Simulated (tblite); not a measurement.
Species: C4H11NSi2.
Cartesian coordinates in Å at the GFN2-xTB level; atoms count from 1:
```
atom  x, y, z in Å
C1    -2.4484   -1.2915    0.2942
C2    -1.3522   -0.2702    0.2073
C3    -1.7642    1.1200    0.1792
N4    -0.8913    2.0304    0.1131
C5    -0.0481   -0.5606    0.1537
Si6    1.3179    0.7390    0.0312
Si7    3.2861   -0.4954   -0.0456
H8    -3.0214   -1.1559    1.2120
H9    -3.1351   -1.1814   -0.5455
H10   -2.0415   -2.2995    0.2824
H11   -2.8450    1.3080    0.2183
H12   -1.2286    2.9881    0.0962
H13    0.2360   -1.6053    0.1772
H14    1.1924    1.5042   -1.2132
H15    1.3381    1.5842    1.2285
H16    4.4719    0.3320    0.2000
H17    3.5460   -1.1550   -1.3323
H18    3.3786   -1.5848    0.9373
```

Computed values, GFN2-xTB/tblite, gas phase, harmonic and unscaled. Errors from tens to a few hundred cm⁻¹ against measured bands are possible. Modes of hydrogen on silicon can be 10 to 20 % off. One conformer, not necessarily the lowest.

Harmonic wavenumbers (cm⁻¹): 25.2, 68.8, 100.3, 119.9, 135.9, 159.6, 167.0, 324.2, 332.7, 389.7, 396.8, 426.6, 461.3, 469.3, 572.3, 668.4, 688.0, 752.2, 756.0, 770.6, 818.0, 830.2, 833.5, 839.5, 901.4, 991.9, 1026.7, 1029.1, 1154.1, 1178.3, 1291.9, 1388.0, 1400.4, 1481.2, 1484.6, 1621.1, 1695.9, 2180.3, 2187.8, 2198.1, 2207.0, 2219.4, 2856.8, 2993.6, 3007.2, 3039.1, 3046.4, 3359.1.

A = 3351, B = 894.3, C = 720.6 MHz; mass 129.043 u (most abundant isotopes); point group C1, symmetry number 1.

Question: Zero-point energy?

Answer: ½Σν̃ = 28523 cm⁻¹ = 341.21 kJ/mol.

Question: What is S at 500 K and 1 bar for an ideal gas of classical rigid rotors and harmonic oscillators?

Answer: Translation 180.22, rotation 129.41, vibration 236.80: S = 546.4 J/(mol K).

Question: And Cp and H(500 K) − H(0)?

Answer: Cp = 243.87 J/(mol K), of which vibrations give 210.61 (their classical limit is 48 R = 399.1); H(500 K) − H(0) = 74.77 kJ/mol without the zero-point energy, 58.14 from vibrations.

Question: Which modes carry the vibrational entropy at 500 K?

Answer: 25.2 cm⁻¹: 30.13; 68.8 cm⁻¹: 21.79; 100.3 cm⁻¹: 18.68; 119.9 cm⁻¹: 17.20; 135.9 cm⁻¹: 16.17; 159.6 cm⁻¹: 14.86 J/(mol K); the other 42 give 117.96 together.

Question: What must be added to the electronic energy to get the Gibbs energy at 500 K and 1 bar?

Answer: ZPE + [H(500 K) − H(0)] − T·S = 341.21 + 74.77 − 273.21 = 142.77 kJ/mol.

Hindered rotation and anharmonicity are outside this model. Other conformers, if any are populated, would add a mixing term that is left out. The structure is chiral; the term R ln 2 for an equal mix with its mirror image is left out.

Cost: the GFN2-xTB harmonic vibrations run behind this (18 atoms in its input) took 0.72 s of wall time on one thread of Arm Neoverse V1. The host was shared with other jobs, which can slow a run.
